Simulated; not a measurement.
`CC(F)(F)[SiH2]F` + `O=C[SeH]` → `O=C[SiH2]F` + `CC(F)(F)[SeH]`  (redistribution)

Gas-phase electronic energies from the program, PBE0-D4/def2-TZVP geometries. CBS: MP2 limit from def2 TZ/QZ plus the TZ coupled-cluster correction, frozen cores. Functionals use def2-TZVPP. B3LYP here is the variant with VWN-RPA as its local correlation; programs differ in this. For Se outer-core shells are correlated without core-valence functions, which leaves a few kJ/mol of doubt a bond. Scalar relativity is left out up to krypton. One conformer a species, not always the lowest.

`CC(F)(F)[SiH2]F`:

Cartesian coordinates in Å:
```
C 1.366 -0.345 0.310
C -0.046 0.037 0.645
F -0.031 1.187 1.395
F -0.600 -0.935 1.451
Si -1.259 0.269 -0.820
F -0.621 1.337 -1.823
H 1.382 -1.291 -0.233
H 1.938 -0.451 1.235
H 1.824 0.428 -0.309
H -1.403 -1.018 -1.538
H -2.549 0.783 -0.313
```

`O=C[SeH]`:

```xyz
5

O    -1.431    0.971    0.418
C    -0.613    0.200    0.030
Se    1.259    0.349    0.464
H    -0.839   -0.669   -0.613
H     1.623   -0.851   -0.299
```

`O=C[SiH2]F`:

```xyz
7

O     0.989    0.673   -1.621
C     0.965    0.427   -0.440
Si   -0.656   -0.289    0.294
F    -0.472   -0.540    1.863
H     1.865    0.616    0.189
H    -1.744    0.693    0.086
H    -0.948   -1.579   -0.371
```

`CC(F)(F)[SeH]`:

Z-matrix (Å, degrees):
```
C
C 1 1.500
H 1 1.088 2 109.9
H 1 1.089 2 110.1 3 -120.4
H 1 1.093 2 108.5 3 120.1
F 2 1.356 1 110.2 3 -60.0
F 2 1.353 1 109.8 3 -177.2
Se 2 1.977 1 115.0 3 58.4
H 8 1.468 2 93.0 1 59.7
```

```csv
level,ΔE (kcal/mol),difference from CCSD(T)/CBS
PBE-D4,13.3,3.8
r2SCAN-D4,13.1,3.6
B3LYP-D4,12.0,2.5
ωB97X-V,10.0,0.5
ωB97M-V,9.9,0.4
r2SCAN,13.0,3.5
PBE0,11.6,2.1
B3LYP,11.9,2.4
HF/def2-TZVPP,8.6,-0.9
MP2/def2-TZVPP,10.1,0.6
CCSD/def2-TZVPP,9.1,-0.4
CCSD(T)/def2-TZVPP,9.6,0.1
SCS-MP2/def2-QZVPP,9.4,-0.1
HF/CBS(def2),8.6,-0.9
MP2/CBS(def2),10.0,0.5
CCSD/CBS(def2),9.0,-0.5
CCSD(T)/CBS,9.5,0
```

Largest T1 diagnostic among the species: 0.015.

From PBE to PBE0 (25 % exact exchange), in def2-TZVPP and without D4, ΔE moves by −1.6 kcal/mol. In def2-TZVPP, CCSD(T) changes the Hartree–Fock value by +1.0 kcal/mol (the triples alone add +0.5 kcal/mol) and MP2 changes it by +1.5 kcal/mol.

CCSD(T)/CBS has its own doubt, a few kJ/mol and more with outer-core shells, so smaller differences from it don't rank the levels.

Wall times of runs on species here (5 to 11 atoms): PBE-D4/def2-TZVPP single point (4 runs), 1.5 to 2.9 s each; B3LYP-D4/def2-TZVPP single point (4 runs), 2.4 to 5.5 s each; B97M-V/def2-TZVPP single point (3 runs), 3.9 to 10 s each; wB97M-V/def2-TZVPP single point (4 runs), 6 to 13 s each; PBE0-D4/def2-TZVP relaxation (4 runs), 19 to 27 s each; PBE0-D4/def2-TZVP vibrational analysis (3 runs), 62 to 83 s each. They ran on 2 to 4 threads of various AMD EPYC, Arm Neoverse and Intel Xeon processors. The hosts were shared, so the times are rough. The program was a development build.
